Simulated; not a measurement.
`CB(C)[SiH2]N` + NH₃ → `CB(C)N` + `N[SiH3]`  (cleavage of the B–Si bond)

Isolated molecules relaxed with PBE0-D4/def2-TZVP; ΔE leaves out vibrations. CCSD(T)/CBS adds triple-zeta CCSD(T) − MP2 to the extrapolated MP2 energy (def2 sets, frozen cores). This one scheme is used for every species. DFT in def2-TZVPP. One conformer a species, not always the lowest.

```tsv
level	ΔE (kJ/mol)	difference from CCSD(T)/CBS
PBE-D4	-150.6	9.3
r2SCAN0-D4	-161.8	-1.9
ωB97X-V	-160.3	-0.4
B2PLYP	-168.3	-8.4
revPBE	-151.3	8.6
HF/def2-SVP	-186.7	-26.8
CCSD(T)/def2-SVP	-182.4	-22.5
HF/def2-TZVPP	-175.7	-15.8
CCSD/def2-TZVPP	-164.1	-4.2
HF/CBS(def2)	-175.8	-15.9
CCSD(T)/CBS	-159.9	0
```

Largest T1 diagnostic among the species: 0.011.

The D4 term adds +5.8 kJ/mol with B3LYP and +3.7 kJ/mol with PBE0; it sums over pairs of atoms, weighted by their polarisabilities, and B3LYP, whose exchange is more repulsive, gets the larger term. From BLYP to BHLYP (50 % exact exchange), in def2-TZVPP and without D4, ΔE moves by −8.4 kJ/mol.

B3LYP here is the variant with VWN-RPA as its local correlation; programs differ in this.

CCSD(T)/CBS has its own doubt, a few kJ/mol and more with outer-core shells, so smaller differences from it don't rank the levels.

Wall times of runs on species here (4 to 15 atoms): PBE0-D4/def2-TZVPP single point (4 runs), 0.46 to 3.8 s each; PBE0-D4/def2-TZVP vibrational analysis (4 runs), 7.5 s to 3.2 min each. They ran on 2 to 4 threads of AMD EPYC 7R13 or Arm Neoverse V2 (where recorded). Some hosts were shared, and the program was a development build.
